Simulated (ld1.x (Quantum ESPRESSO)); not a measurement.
**W (Z = 74): PAW pseudisation with LDA (PZ), scalar-relativistic reference atom.**

* Element: tungsten (W)
* Generator: ld1.x (Quantum ESPRESSO) 7.5
* Type: PAW
* Functional: LDA (PZ)
* Relativity: scalar-relativistic
* Frozen core: [Kr] 4d10
* Valence charge: 28
* Reference configuration: 4f13.5 5s2 5p6 5d4.5 6s2 6p0
* Partial waves: 5s (bound): rcut 2.05, rcutus 2.15 bohr; 6s (bound): rcut 2.05, rcutus 2.15 bohr; 5p (bound): rcut 1.65, rcutus 1.75 bohr; 6p (bound, empty): rcut 1.65, rcutus 1.75 bohr; 5d (bound): rcut 1.90, rcutus 2.45 bohr; 5d channel at 0.1 Ry: rcut 1.90, rcutus 2.45 bohr; 4f (bound): rcut 1.00, rcutus 1.10 bohr; 4f channel at -0.9 Ry: rcut 1.00, rcutus 1.10 bohr
* Local potential: all-electron potential smoothed inside 0.85 bohr (lloc = -1)
* Core correction: Bessel-smoothed model core, default radius (core density twice the valence density)
* Augmentation charge: PSQ, inside the norm-conserving radii

All-electron outer shells of the reference configuration (LDA (PZ), scalar-relativistic, ld1.x):

| shell | level (eV) | outermost node (bohr) | outermost maximum (bohr) |
| --- | --- | --- | --- |
| 4p | -428.05 | 0.24 | 0.44 |
| 4d | -243.14 | 0.22 | 0.45 |
| 5s | -81.31 | 0.53 | 0.96 |
| 5p | -44.87 | 0.57 | 1.09 |
| 4f | -37.91 | – | 0.43 |
| 6s | -5.98 | 1.27 | 2.61 |
| 5d | -5.19 | 0.63 | 1.47 |
| 6p | -1.45 | 1.52 | 3.70 |

(1) What does a ghost test show?

(2) Is the overlap operator S = 1 + Σ q|β⟩⟨β| positive definite (Bessel basis up to 400 Ry)?

Results:

(1) Ghost state, extra bound levels that the all-electron valence spectrum of the same l lacks: d at -133.3 eV (s, p not tested). A true bound ghost makes a file unfit for plane-wave use.

(2) No: its lowest eigenvalue is -0.207, in the s channel, so the generalised eigenproblem breaks down once the basis is large enough.

Test run stopped at test 1 of 9 (negative rho).

Its overlap operator is not positive definite in a basis up to 400 Ry (lowest eigenvalue s -0.21, p -0.11), so the file is unfit for use: the generalised eigenproblem breaks down once the basis is large enough, and its test numbers describe a broken file.

The run behind this needed 1.2 s (wall time) on one thread (processor not recorded).
